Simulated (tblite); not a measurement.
Parent: `[H]/[N:5]=[CH:4]/[C:2](=[CH2:1])[SiH3:3]` with C1–C2–C4–N5 180°, C3H7NSi.

The geometries are computed with GFN2-xTB (gas phase). One conformer each, not checked by frequencies here.

```json
{"coordinate of the parent": "C1=C2", "value": "1.331 Å"}
{"coordinate of the parent": "C2–Si3", "value": "1.894 Å"}
{"coordinate of the parent": "C2–C4", "value": "1.449 Å"}
{"coordinate of the parent": "C4=N5", "value": "1.261 Å"}
{"coordinate of the parent": "C1–C2–Si3", "value": "126.5°"}
{"coordinate of the parent": "C1–C2–C4", "value": "121.1°"}
{"coordinate of the parent": "Si3–C2–C4", "value": "112.4°"}
{"coordinate of the parent": "C2–C4–N5", "value": "117.2°"}
```

**Question.** How does the shared frame change in `[CH2:1]=[CH:2][CH2:3]/[N:4]=[CH:5]\[C:6](=[CH2:7])[SiH3:8]` with C1–C2–C3–N4 129°, C2–C3–N4–C5 -115°, N4–C5–C6–C7 -83°, C6H11NSi? Atoms pair as C1 = C7, C2 = C6, Si3 = Si8, C4 = C5, N5 = N4 (parent first).

**Answer.** 
| parent | relative | value in the relative | change |
| --- | --- | --- | --- |
| C1=C2 | C7=C6 | 1.327 Å | -0.004 |
| C2–Si3 | C6–Si8 | 1.894 Å | 0.000 |
| C2–C4 | C6–C5 | 1.474 Å | +0.025 |
| C4=N5 | C5=N4 | 1.257 Å | -0.004 |
| C1–C2–Si3 | C7–C6–Si8 | 123.9° | -2.6 |
| C1–C2–C4 | C7–C6–C5 | 122.1° | +1.0 |
| Si3–C2–C4 | Si8–C6–C5 | 114.0° | +1.6 |
| C2–C4–N5 | C6–C5–N4 | 129.1° | +11.9 |

Of the parent's bonds, C2–C4 changes most (+0.025 Å). Bonds of the relative outside the shared frame: C1=C2 1.319, C2–C3 1.500, C3–N4 1.441 Å. Point group Cs → C1.

Time and hardware: of two timed runs behind this (GFN2-xTB geometry optimisation; inputs of 12 to 19 atoms), the shorter took 0.31 s of wall time and the longer 4.7 s, on one thread of Intel Xeon at 2.5 GHz. The hosts were shared with other jobs, which can slow a run.
